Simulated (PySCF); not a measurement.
C₄H₇BFN, SMILES CCC1=NCB1F. Geometry optimised at PBE-D3(BJ)/def2-SVP. This is a generated structure with no PubChem entry under its InChIKey; it may be hypothetical. Other conformers were not sampled.

Computed equilibrium geometry at PBE-D3(BJ)/def2-SVP (PySCF confirms it by a frequency run) as a Z-matrix (one conformer of several):
```
C
N 1 1.3141
C 1 1.4902 2 125.78
H 3 1.1104 1 108.74 2 1.15
H 3 1.1125 4 107.46 1 -116.74
C 2 1.5215 1 100.41 3 173.30
H 6 1.1064 2 109.62 1 -99.79
H 6 1.1094 7 109.57 2 125.37
C 3 1.5369 4 111.08 5 -119.35
H 9 1.1077 3 110.77 4 60.21
H 9 1.1086 10 107.88 3 121.90
H 9 1.1089 10 107.93 11 116.09
B 1 1.5610 2 87.03 6 -17.89
F 13 1.3345 1 131.30 2 -132.01
```
